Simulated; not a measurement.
# Isomers of C2H3ClFSi

2 of its isomers, all doublets with charge 0: A = `[H]/[C]=C\[SiH](F)Cl`; B = `C=C[Si](F)Cl`.

Shapes, held fixed at every level: PBE0-D4/def2-TZVP. Flexible molecules stand in one conformer, not always the lowest. Programs: an electronic-structure code.

A:

```xyz
8

C    -1.1018   -0.7013   -1.2665
C    -0.0052   -0.8224   -0.5700
Si    0.4627    0.5420    0.5866
F     1.8523    1.1817    0.1494
Cl    0.7110   -0.1818    2.4789
H    -1.8941    0.0272   -1.3793
H     0.6254   -1.7084   -0.6557
H    -0.5582    1.6058    0.6008
```

B:

```xyz
8

C     0.2562    0.4311    1.2305
C     0.2071   -0.5612    0.3441
Si   -0.7133   -0.4635   -1.2532
F     0.1573   -1.1542   -2.4029
Cl   -1.0457    1.4916   -1.7800
H    -0.1977    1.3973    1.0335
H     0.7623    0.3196    2.1849
H     0.6661   -1.5180    0.5871
```

Electronic energies in kJ/mol, without zero-point or thermal terms.

Question: From chemical knowledge, estimate the order of stability.

Answer: B < A in rising energy, over a span of 70 kJ/mol, by B2PLYP/def2-TZVPP. All levels agree on that. The B − A difference spans -82.8 to -39.5 kJ/mol over the levels. Spin contamination: C2H3ClFSi (SMILES [H]/[C]=C\[SiH](F)Cl) (⟨S²⟩ up to 0.92), C2H3ClFSi (SMILES C=C[Si](F)Cl) (⟨S²⟩ up to 0.83). Open shells run unrestricted unless RO is named.

```tsv
level	kind	B − A
HF/def2-TZVPP	Hartree–Fock	-39.5
PBE-D4/def2-TZVPP	GGA	-82.8
PBE0-D4/def2-TZVPP	global hybrid	-76.5
r2SCAN0-D4/def2-TZVPP	global hybrid	-67.0
wB97M-V/def2-TZVPP	range-separated hybrid	-66.1
wB97X-V/def2-TZVPP	range-separated hybrid	-66.8
B2PLYP/def2-TZVPP	double hybrid	-69.9
```

Run times: 16 timed runs behind this (inputs of 8 atoms) took 3.3 s to 4.8 min of wall time each (median 11 s), on 4 threads of Arm Neoverse V2 or Intel Xeon Platinum 8488C. Among them: PBE-D4/def2-TZVPP single point (2 runs), 3.3 to 3.4 s each; PBE0-D4/def2-TZVP vibrational analysis (2 runs), 80 s to 1.7 min each. The times give a sense of scale, and aren't a controlled comparison. The hosts were shared, so the times are rough. The program was a development build.
